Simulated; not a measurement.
Saddle point of CH₅AlBrF, singlet (CH₄AlF ([CH3][AlH][F]) + HBr → CH₃AlBrF ([CH3][Al]([F])[Br]) + H₂; bonds formed: H2–H5; dative contacts that become bonds: Al1–Br6; bonds broken: Al1–H2, H5–Br6), PBE0-D4/def2-TZVP structure:

```
9
angstrom
Al -0.5931 0.1652 -0.4062
H 0.0142 0.7762 -1.7861
C 0.2986 -1.2454 0.5718
F -2.2043 0.4820 -0.2173
H 0.4813 1.9273 -0.9266
Br 0.5785 2.5011 0.4550
H 1.3846 -1.1764 0.4720
H 0.0493 -1.2016 1.6352
H -0.0092 -2.2283 0.2022
```

Energies are electronic, without zero-point energy. Barriers and step energies count from the start structure reached by relaxing down the imaginary mode; all methods use the PBE0-D4 structures, on which another method's saddle can fall below an end. Basis: def2-TZVPP, with def2-QZVPP for the basis limit; cores frozen in the correlated methods. Filled d shells of the heavier atoms are correlated. The def2 sets are not built for correlating such inner shells, so the correlated values are less sure here. B3LYP uses VWN-RPA correlation. Extrapolation: Hartree–Fock as exp(−7.88 √X), correlation as X^−2.97.

```json
{"method": "SPW92", "barrier (kcal/mol)": "-0.68", "step energy (kcal/mol)": "-27.43"}
{"method": "PBE-D4", "barrier (kcal/mol)": "1.25", "step energy (kcal/mol)": "-29.49"}
{"method": "BLYP-D4", "barrier (kcal/mol)": "2.93", "step energy (kcal/mol)": "-29.55"}
{"method": "r2SCAN-D4", "barrier (kcal/mol)": "2.17", "step energy (kcal/mol)": "-31.48"}
{"method": "B97M-V", "barrier (kcal/mol)": "4.75", "step energy (kcal/mol)": "-27.42"}
{"method": "PBE0-D4", "barrier (kcal/mol)": "2.99", "step energy (kcal/mol)": "-30.19"}
{"method": "B3LYP-D4", "barrier (kcal/mol)": "?", "step energy (kcal/mol)": "-30.04"}
{"method": "r2SCAN0-D4", "barrier (kcal/mol)": "3.51", "step energy (kcal/mol)": "-31.67"}
{"method": "BHLYP-D4", "barrier (kcal/mol)": "6.30", "step energy (kcal/mol)": "-30.69"}
{"method": "CAM-B3LYP-D4", "barrier (kcal/mol)": "?", "step energy (kcal/mol)": "-29.32"}
{"method": "wB97X-V", "barrier (kcal/mol)": "5.92", "step energy (kcal/mol)": "-29.71"}
{"method": "wB97M-V", "barrier (kcal/mol)": "?", "step energy (kcal/mol)": "-30.06"}
{"method": "B2PLYP", "barrier (kcal/mol)": "4.95", "step energy (kcal/mol)": "-30.67"}
{"method": "PBE-QIDH", "barrier (kcal/mol)": "4.58", "step energy (kcal/mol)": "-31.21"}
{"method": "RPA on PBE", "barrier (kcal/mol)": "6.59", "step energy (kcal/mol)": "-27.76"}
{"method": "HF", "barrier (kcal/mol)": "10.55", "step energy (kcal/mol)": "-31.48"}
{"method": "MP2", "barrier (kcal/mol)": "5.23", "step energy (kcal/mol)": "-31.84"}
{"method": "CCSD", "barrier (kcal/mol)": "6.75", "step energy (kcal/mol)": "-29.71"}
{"method": "CCSD(T)", "barrier (kcal/mol)": "5.86", "step energy (kcal/mol)": "-29.86"}
```

Q: Fill in the withheld barriers. (Judge from chemistry; the value comes from the calculation.)

A: Computed: B3LYP-D4 4.19; wB97M-V 5.71; CAM-B3LYP-D4 5.40 kcal/mol. Each is the energy of the saddle less that of the start structure, by the same method.

For comparison, the barrier by CCSD(T) at an estimated basis limit (MP2 extrapolated from triple and quadruple zeta, plus CCSD(T) − MP2 in triple zeta) is 5.68 kcal/mol.

No T1 diagnostic of these runs exceeds 0.010.

Labels in which every atom is bracketed show which atoms are joined, not bond orders.

For scale, one of the runs: CCSD(T)/def2-TZVPP, 222 basis functions, launched by `dft run in.yaml --threads 4 --pin off --events-out ev --progress --plain --max-ram 9574MiB`. The run took 2.1 min on 4 CPU threads of an Arm Neoverse V2 (shared host), with 3.5 GiB of host memory at its peak.
